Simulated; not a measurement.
Md37+, 64 electrons, occupied as [Kr] 4d10 4f14 5s2 5p2.

Calculated with a radial shooting solver on a logarithmic mesh with Libxc functionals: scalar-relativistic Kohn-Sham, PBE, spin-unpolarised, spherical densities, finite nucleus; Fermi nuclear charge, rms radius 5.89 fm (estimated from 0.836 A^(1/3) + 0.57 fm).

Energy parts (hartree):
part                       energy
total                 -34940.0680
kinetic                43072.2141
electron-nucleus      -87216.9204
Hartree                 9714.8673
exchange-correlation    -510.2290

Orbitals (lengths in bohr, moments of r in powers of bohr; r(90%) holds 90 % of the orbital's charge):
orbital	occ.	eigenvalue (hartree)	r(90%)
1s	2	-5419.286	0.0221
2s	2	-1088.337	0.0777
2p	6	-879.8990	0.0779
3s	2	-315.5524	0.188
3p	6	-258.8090	0.201
3d	10	-216.6836	0.190
4s	2	-115.6686	0.389
4p	6	-96.95970	0.426
4d	10	-80.74783	0.446
4f	14	-64.67862	0.439
5s	2	-56.20913	0.718
5p	2	-49.19131	0.785

The highest occupied level is 5p at -1338.6 eV. The electron density at the nucleus is 1.497e+07 e/bohr^3 (large components only). The density falls to 0.001 e/bohr^3 at r = 1.23 bohr. Summed over all electrons, <r^2> = 4.825 bohr^2, which gives a Langevin (diamagnetic) susceptibility term of -3.82 x 10^-6 cm^3/mol.

The calculation behind this took 0.14 s (wall time) on one thread (processor not recorded).
